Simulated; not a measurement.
Results of a calculation; reference values are marked as such.
Be+, configuration [He] 2s1. Level of theory: scalar-relativistic Kohn-Sham, LDA (Slater exchange, Perdew-Wang correlation), spin-unpolarised, spherical densities, finite nucleus; Fermi nuclear charge, rms radius 2.519 fm; without spin polarisation the odd electron is poorly described (a radial shooting solver on a logarithmic mesh with Libxc functionals).

Local quantities along the radius. ELF = 1/(1 + alpha^2) is the electron localisation function; alpha = (tau - tau_W)/tau_unif compares the Pauli kinetic energy density with that of the uniform gas; r v_xc is r times the local exchange-correlation potential (hartree bohr); -r V(r) is the screened charge that the Kohn-Sham potential presents (atomic units); s = |grad rho|/(2 (3 pi^2)^(1/3) rho^(4/3)) is the reduced gradient. tau is taken from the large components.

r (bohr)	ELF	alpha	r v_xc	-r V(r)	s
0.0233	1.000	1.897e-06	-0.07284	3.890	0.4227
0.02846	1.000	2.957e-06	-0.08778	3.865	0.4278
0.03505	1.000	4.751e-06	-0.1062	3.833	0.4345
0.0428	1.000	7.600e-06	-0.1272	3.794	0.4426
0.0527	1.000	0.00001261	-0.1527	3.745	0.4531
0.06437	1.000	0.00002093	-0.1809	3.688	0.4659
0.07925	1.000	0.00003638	-0.2145	3.616	0.4827
0.09758	1.000	0.00006531	-0.2520	3.529	0.5040
0.1192	1.000	0.0001189	-0.2914	3.429	0.5301
0.1467	1.000	0.0002322	-0.3348	3.309	0.5650
0.1792	1.000	0.0004665	-0.3772	3.179	0.6089
0.2207	1.000	0.001032	-0.4195	3.029	0.6694
0.2695	1.000	0.002396	-0.4552	2.876	0.7482
0.3318	1.000	0.006364	-0.4831	2.712	0.8617
0.4053	1.000	0.01830	-0.4968	2.554	1.017
0.499	0.996	0.06354	-0.4934	2.394	1.251
0.6144	0.936	0.2605	-0.4702	2.236	1.589
0.7504	0.434	1.142	-0.4321	2.086	1.988
0.9239	0.046	4.544	-0.3913	1.938	2.109
1.128	0.020	6.940	-0.3815	1.825	1.314
1.389	0.127	2.619	-0.4178	1.753	0.6026
1.697	0.798	0.5024	-0.4693	1.702	0.6552
2.089	0.995	0.07301	-0.5072	1.647	0.9860
2.552	1.000	0.01021	-0.5119	1.584	1.454
3.142	1.000	0.001123	-0.4766	1.506	2.230
3.869	1.000	0.00009729	-0.4028	1.412	3.659
4.725	1.000	6.801e-06	-0.3072	1.309	6.494
5.818	1.000	2.792e-07	-0.2015	1.202	13.46
7.106	1.000	7.604e-09	-0.1137	1.114	31.78

On this mesh the ELF has minima near r = 1.1 bohr, which separate the shells.

The calculation behind this needed 0.03 s on one thread (processor not recorded).
